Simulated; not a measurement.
Nudged elastic band run: Cl3FH4HfOSi

Input file:

```yaml
crystal:
  periodic: [false, false, false]
  atoms:
    - { symbol: Hf, position_ang: [-0.04367, -0.172709, 0.02542] }
    - { symbol: O, position_ang: [-0.57398, -0.412283, 1.881899] }
    - { symbol: Si, position_ang: [-1.380284, -0.216263, 3.319768] }
    - { symbol: H, position_ang: [-2.772183, -0.687548, 3.176455] }
    - { symbol: H, position_ang: [-0.689284, -1.029802, 4.346794] }
    - { symbol: H, position_ang: [-1.360199, 1.204715, 3.718653] }
    - { symbol: Cl, position_ang: [2.105236, 0.811008, -0.306337] }
    - { symbol: Cl, position_ang: [-1.500965, 1.596895, -0.582327] }
    - { symbol: Cl, position_ang: [-0.719569, -1.913776, -1.459896] }
    - { symbol: F, position_ang: [1.345452, -1.996094, 0.943929] }
    - { symbol: H, position_ang: [1.149045, -2.141142, 1.821443] }
basis:
  gaussian: { orbitals: def2-SVP }
hamiltonian:
  xc: hf
neb:
  order_check: false
  images: 9
  f_tol: 0.05
  max_iterations: 60
  final_atoms:
    - { symbol: Hf, position_ang: [0.48541771, -0.22726483, 0.01859219] }
    - { symbol: O, position_ang: [-0.1684699, -0.75553217, 2.19389827] }
    - { symbol: Si, position_ang: [-1.58924304, -0.60382038, 3.14560309] }
    - { symbol: H, position_ang: [-2.3200754, -1.87787602, 3.09800625] }
    - { symbol: H, position_ang: [-1.13494437, -0.31594788, 4.51644781] }
    - { symbol: H, position_ang: [-2.34803225, 0.50442022, 2.5621486] }
    - { symbol: Cl, position_ang: [1.39731859, -0.05157908, -2.1697379] }
    - { symbol: Cl, position_ang: [0.4736045, 2.05723197, 0.70716038] }
    - { symbol: Cl, position_ang: [-1.67767251, -1.11866592, -0.51685005] }
    - { symbol: F, position_ang: [1.87885753, -1.33943325, 0.75158889] }
    - { symbol: H, position_ang: [0.56283815, -1.22853166, 2.57894348] }
  initial_path:
    images:
      - { positions_ang: [[-0.04367, -0.172709, 0.02542], [-0.57398, -0.412283, 1.881899], [-1.380284, -0.216263, 3.319768], [-2.772183, -0.687548, 3.176455], [-0.689284, -1.029802, 4.346794], [-1.360199, 1.204715, 3.718653], [2.105236, 0.811008, -0.306337], [-1.500965, 1.596895, -0.582327], [-0.719569, -1.913776, -1.459896], [1.345452, -1.996094, 0.943929], [1.149045, -2.141142, 1.821443]] }
      - { positions_ang: [[-0.03527502, -0.1366078, 0.02070902], [-0.45995545, -0.32986632, 1.98988938], [-1.36755288, -0.2568078, 3.33239436], [-2.66466037, -0.80130018, 3.06438567], [-0.72114523, -1.05508002, 4.38803297], [-1.49000857, 1.12199608, 3.73811884], [2.15926861, 0.65414323, -0.41210031], [-1.44112543, 1.68926867, -0.63218856], [-0.81042877, -1.94176473, -1.33695664], [1.31634038, -1.95558677, 0.89832129], [1.07414172, -1.94539334, 1.83519498]] }
      - { positions_ang: [[-0.02688003, -0.1005066, 0.01599804], [-0.3459309, -0.24744965, 2.09787977], [-1.35482176, -0.29735259, 3.34502073], [-2.55713774, -0.91505237, 2.95231634], [-0.75300646, -1.08035804, 4.42927193], [-1.61981813, 1.03927716, 3.75758468], [2.21330123, 0.49727845, -0.51786363], [-1.38128587, 1.78164233, -0.68205012], [-0.90128854, -1.96975347, -1.21401728], [1.28722875, -1.91507954, 0.85271359], [0.99923845, -1.74964468, 1.84894696]] }
      - { positions_ang: [[-0.01848505, -0.0644054, 0.01128706], [-0.23190634, -0.16503297, 2.20587015], [-1.34209064, -0.33789739, 3.35764709], [-2.44961511, -1.02880455, 2.84024701], [-0.7848677, -1.10563606, 4.4705109], [-1.7496277, 0.95655824, 3.77705052], [2.26733384, 0.34041368, -0.62362694], [-1.3214463, 1.874016, -0.73191168], [-0.99214831, -1.9977422, -1.09107792], [1.25811713, -1.87457232, 0.80710588], [0.92433517, -1.55389603, 1.86269894]] }
      - { positions_ang: [[-0.01009007, -0.02830419, 0.00657608], [-0.11788179, -0.0826163, 2.31386054], [-1.32935952, -0.37844219, 3.37027345], [-2.34209248, -1.14255674, 2.72817768], [-0.81672893, -1.13091408, 4.51174986], [-1.87943727, 0.87383932, 3.79651636], [2.32136646, 0.18354891, -0.72939026], [-1.26160674, 1.96638966, -0.78177324], [-1.08300808, -2.02573093, -0.96813856], [1.2290055, -1.83406509, 0.76149817], [0.8494319, -1.35814737, 1.87645092]] }
      - { positions_ang: [[-0.00169508, 0.00779701, 0.0018651], [-0.00385724, -0.00019962, 2.42185092], [-1.31662839, -0.41898698, 3.38289982], [-2.23456984, -1.25630892, 2.61610835], [-0.84859016, -1.1561921, 4.55298883], [-2.00924684, 0.7911204, 3.8159822], [2.37539907, 0.02668413, -0.83515357], [-1.20176717, 2.05876333, -0.83163479], [-1.17386785, -2.05371967, -0.8451992], [1.19989388, -1.79355786, 0.71589046], [0.77452862, -1.16239871, 1.8902029]] }
      - { positions_ang: [[0.09572748, -0.03921536, 0.00521052], [-0.03677977, -0.15126613, 2.37626039], [-1.37115132, -0.45595366, 3.33544047], [-2.25167096, -1.38062234, 2.71248793], [-0.905861, -0.98814326, 4.54568062], [-2.07700392, 0.73378036, 3.56521548], [2.17978298, 0.01103149, -1.10207044], [-0.86669284, 2.05845706, -0.52387576], [-1.27462878, -1.86670892, -0.77952937], [1.33568661, -1.70273294, 0.72303015], [0.73219053, -1.1756253, 2.02795101]] }
      - { positions_ang: [[0.19315003, -0.08622773, 0.00855594], [-0.0697023, -0.30233264, 2.33066986], [-1.42567425, -0.49292034, 3.28798112], [-2.26877207, -1.50493576, 2.80886751], [-0.96313184, -0.82009441, 4.53837242], [-2.144761, 0.67644033, 3.31444876], [1.98416688, -0.00462115, -1.3689873], [-0.5316185, 2.05815079, -0.21611673], [-1.37538971, -1.67969817, -0.71385954], [1.47147934, -1.61190802, 0.73016983], [0.68985243, -1.18885189, 2.16569913]] }
      - { positions_ang: [[0.29057259, -0.13324009, 0.01190135], [-0.10262483, -0.45339915, 2.28507933], [-1.48019718, -0.52988702, 3.24052178], [-2.28587318, -1.62924918, 2.90524709], [-1.02040269, -0.65204557, 4.53106422], [-2.21251809, 0.61910029, 3.06368204], [1.78855078, -0.02027379, -1.63590417], [-0.19654417, 2.05784452, 0.09164231], [-1.47615065, -1.49268742, -0.64818971], [1.60727207, -1.5210831, 0.73730952], [0.64751434, -1.20207848, 2.30344725]] }
      - { positions_ang: [[0.38799515, -0.18025246, 0.01524677], [-0.13554736, -0.60446566, 2.2394888], [-1.53472011, -0.5668537, 3.19306243], [-2.30297429, -1.7535626, 3.00162667], [-1.07767353, -0.48399672, 4.52375601], [-2.28027517, 0.56176026, 2.81291532], [1.59293468, -0.03592644, -1.90282103], [0.13853017, 2.05753824, 0.39940134], [-1.57691158, -1.30567667, -0.58251988], [1.7430648, -1.43025818, 0.7444492], [0.60517624, -1.21530507, 2.44119536]] }
      - { positions_ang: [[0.48541771, -0.22726483, 0.01859219], [-0.1684699, -0.75553217, 2.19389827], [-1.58924304, -0.60382038, 3.14560309], [-2.3200754, -1.87787602, 3.09800625], [-1.13494437, -0.31594788, 4.51644781], [-2.34803225, 0.50442022, 2.5621486], [1.39731859, -0.05157908, -2.1697379], [0.4736045, 2.05723197, 0.70716038], [-1.67767251, -1.11866592, -0.51685005], [1.87885753, -1.33943325, 0.75158889], [0.56283815, -1.22853166, 2.57894348]] }
```

Launched with:

```bash
$ dft run input.yaml --threads 4 --pin off --max-ram 5120MiB --backend cpu --events-out ev --progress --plain --runs-dir out
```

Output, in part (warnings, iteration lines, the closing report on the highest movable image, with atoms numbered from 0):

```
NEB end point (image 0): max|allowed force component| = 1.770e-2 eV/Å (the criterion of neb.relax_end_points is 1.000e-2)
NEB end point (image 10): max|allowed force component| = 1.854e-2 eV/Å (the criterion of neb.relax_end_points is 1.000e-2)
NEB iter   1: max|band force component| = 5.802e0 eV/Å  barrier→ = 4.1511 eV  barrier← = 4.8081 eV  Δτ_max = 0.2000 Å  (427 SCF iters)
NEB iter   2: max|band force component| = 4.285e0 eV/Å  barrier→ = 2.8766 eV  barrier← = 3.5336 eV  Δτ_max = 0.2000 Å  (361 SCF iters)
NEB iter   3: max|band force component| = 3.896e0 eV/Å  barrier→ = 1.1137 eV  barrier← = 1.7707 eV  Δτ_max = 0.2000 Å  (336 SCF iters)
NEB iter   4: max|band force component| = 3.209e0 eV/Å  barrier→ = 0.5080 eV  barrier← = 1.1651 eV  Δτ_max = 0.1002 Å  (338 SCF iters)
NEB iter   5: max|band force component| = 8.933e-1 eV/Å  barrier→ = 0.4564 eV  barrier← = 1.1134 eV  Δτ_max = 0.2000 Å  (336 SCF iters)
NEB iter   6: max|band force component| = 1.559e0 eV/Å  barrier→ = 0.5044 eV  barrier← = 1.1614 eV  Δτ_max = 0.1005 Å  (334 SCF iters)
NEB iter   7: max|band force component| = 3.481e-1 eV/Å  barrier→ = 0.4580 eV  barrier← = 1.1150 eV  CI = image 4  Δτ_max = 0.1436 Å  (340 SCF iters)
NEB iter   8: max|band force component| = 9.102e-1 eV/Å  barrier→ = 0.4750 eV  barrier← = 1.1321 eV  CI = image 4  Δτ_max = 0.0723 Å  (340 SCF iters)
NEB iter   9: max|band force component| = 6.007e-1 eV/Å  barrier→ = 0.4512 eV  barrier← = 1.1082 eV  CI = image 4  Δτ_max = 0.1448 Å  (344 SCF iters)
NEB iter  10: max|band force component| = 3.399e-1 eV/Å  barrier→ = 0.4157 eV  barrier← = 1.0727 eV  CI = image 4  Δτ_max = 0.1464 Å  (341 SCF iters)
NEB iter  11: max|band force component| = 2.539e-1 eV/Å  barrier→ = 0.3964 eV  barrier← = 1.0534 eV  CI = image 4  Δτ_max = 0.1448 Å  (336 SCF iters)
NEB iter  12: max|band force component| = 2.800e-1 eV/Å  barrier→ = 0.3838 eV  barrier← = 1.0408 eV  CI = image 4  Δτ_max = 0.0727 Å  (335 SCF iters)
NEB iter  13: max|band force component| = 3.193e-1 eV/Å  barrier→ = 0.3776 eV  barrier← = 1.0346 eV  CI = image 4  Δτ_max = 0.0362 Å  (341 SCF iters)
NEB iter  14: max|band force component| = 2.506e-1 eV/Å  barrier→ = 0.3751 eV  barrier← = 1.0321 eV  CI = image 4  Δτ_max = 0.0361 Å  (345 SCF iters)
NEB iter  15: max|band force component| = 1.187e-1 eV/Å  barrier→ = 0.3727 eV  barrier← = 1.0297 eV  CI = image 4  Δτ_max = 0.0723 Å  (346 SCF iters)
NEB iter  16: max|band force component| = 7.445e-2 eV/Å  barrier→ = 0.3685 eV  barrier← = 1.0255 eV  CI = image 4  Δτ_max = 0.0723 Å  (343 SCF iters)
NEB iter  17: max|band force component| = 1.028e-1 eV/Å  barrier→ = 0.3651 eV  barrier← = 1.0221 eV  CI = image 4  Δτ_max = 0.0361 Å  (344 SCF iters)
NEB iter  18: max|band force component| = 2.985e-1 eV/Å  barrier→ = 0.3636 eV  barrier← = 1.0206 eV  CI = image 4  Δτ_max = 0.0181 Å  (346 SCF iters)
NEB iter  19: max|band force component| = 6.031e-2 eV/Å  barrier→ = 0.3629 eV  barrier← = 1.0199 eV  CI = image 4  Δτ_max = 0.0362 Å  (350 SCF iters)
NEB iter  20: max|band force component| = 2.984e-1 eV/Å  barrier→ = 0.3617 eV  barrier← = 1.0187 eV  CI = image 4  Δτ_max = 0.0181 Å  (338 SCF iters)
NEB iter  21: max|band force component| = 7.932e-2 eV/Å  barrier→ = 0.3612 eV  barrier← = 1.0182 eV  CI = image 4  Δτ_max = 0.0361 Å  (350 SCF iters)
NEB iter  22: max|band force component| = 5.209e-2 eV/Å  barrier→ = 0.3603 eV  barrier← = 1.0174 eV  CI = image 4  Δτ_max = 0.0361 Å  (344 SCF iters)
NEB iter  23: max|band force component| = 5.672e-2 eV/Å  barrier→ = 0.3597 eV  barrier← = 1.0167 eV  CI = image 4  Δτ_max = 0.0361 Å  (345 SCF iters)
NEB iter  24: max|band force component| = 6.012e-2 eV/Å  barrier→ = 0.3592 eV  barrier← = 1.0162 eV  CI = image 4  Δτ_max = 0.0722 Å  (347 SCF iters)
NEB iter  25: max|band force component| = 6.978e-2 eV/Å  barrier→ = 0.3589 eV  barrier← = 1.0159 eV  CI = image 4  Δτ_max = 0.0361 Å  (342 SCF iters)
NEB iter  26: max|band force component| = 8.613e-2 eV/Å  barrier→ = 0.3587 eV  barrier← = 1.0157 eV  CI = image 4  Δτ_max = 0.0180 Å  (347 SCF iters)
NEB iter  27: max|band force component| = 9.468e-2 eV/Å  barrier→ = 0.3585 eV  barrier← = 1.0155 eV  CI = image 4  Δτ_max = 0.0090 Å  (337 SCF iters)
NEB iter  28: max|band force component| = 5.127e-2 eV/Å  barrier→ = 0.3584 eV  barrier← = 1.0154 eV  CI = image 4  Δτ_max = 0.0181 Å  (267 SCF iters)
NEB iter  29: max|band force component| = 4.858e-2 eV/Å  barrier→ = 0.3583 eV  barrier← = 1.0153 eV  CI = image 4  Δτ_max = 0.0000 Å  (669 SCF iters)
Total energy: -51463.31169286 eV, -1891.2418216272 hartree
Atom 0 at     0.093413    -0.366657    -0.027368 Å, force     0.001073     0.001141     0.000626 eV/Å
Atom 1 at    -0.330502    -0.678470     1.997472 Å, force    -0.006525    -0.008369     0.000285 eV/Å
Atom 2 at    -1.271147    -0.262540     3.334477 Å, force    -0.000322     0.000501    -0.001293 eV/Å
Atom 3 at    -2.665457    -0.660374     3.073616 Å, force     0.000232     0.002117    -0.000658 eV/Å
Atom 4 at    -0.727503    -1.001427     4.489902 Å, force    -0.001516    -0.001221    -0.000256 eV/Å
Atom 5 at    -1.169369     1.190476     3.549866 Å, force     0.001659     0.000367     0.001162 eV/Å
Atom 6 at     2.023802     0.873295    -0.605461 Å, force     0.000049     0.000190    -0.001849 eV/Å
Atom 7 at    -1.633086     1.266978    -0.165761 Å, force     0.000391     0.000433     0.000351 eV/Å
Atom 8 at    -0.589495    -1.943083    -1.656085 Å, force    -0.000588    -0.000664     0.001684 eV/Å
Atom 9 at     1.252515    -1.875104     1.056608 Å, force    -0.001640     0.001670     0.001728 eV/Å
Atom 10 at     0.576426    -1.500094     1.838535 Å, force     0.007188     0.003835    -0.001778 eV/Å
Dipole moment:    -0.158958    -0.120117     0.780118 e Å
```

The forces met the threshold. Beside the main top the profile has a ripple of under 15 meV (maxima at images 4, 8), which may be a very shallow well or noise. A vibrational analysis at the climbing image gives one clearly imaginary mode, 1164i cm⁻¹: a first-order saddle point. The orbitals stay closed-shell, which can raise the energy where a bond breaks towards radicals; this wasn't checked here.

Final band (atoms are numbered from 1 in the order of the input):

| image | path coordinate (Å) | energy (eV) | F10–H11 (Å) | O2–H11 (Å) |
| --- | --- | --- | --- | --- |
| 0 | 0.00 | 0.00 | 0.91 | 2.44 |
| 1 | 0.34 | 0.01 | 0.91 | 2.20 |
| 2 | 0.67 | 0.04 | 0.92 | 1.88 |
| 3 | 1.00 | 0.16 | 0.95 | 1.57 |
| 4 | 1.34 | 0.36 | 1.10 | 1.23 |
| 5 | 2.44 | -0.52 | 2.09 | 0.95 |
| 6 | 3.53 | -0.57 | 2.14 | 0.95 |
| 7 | 4.63 | -0.63 | 2.21 | 0.95 |
| 8 | 5.73 | -0.62 | 2.22 | 0.95 |
| 9 | 6.83 | -0.63 | 2.22 | 0.95 |
| 10 | 7.93 | -0.66 | 2.25 | 0.95 |

Run time: 9.8 min on 4 threads of Arm Neoverse V2 (shared host), peak memory 0.51 GiB.
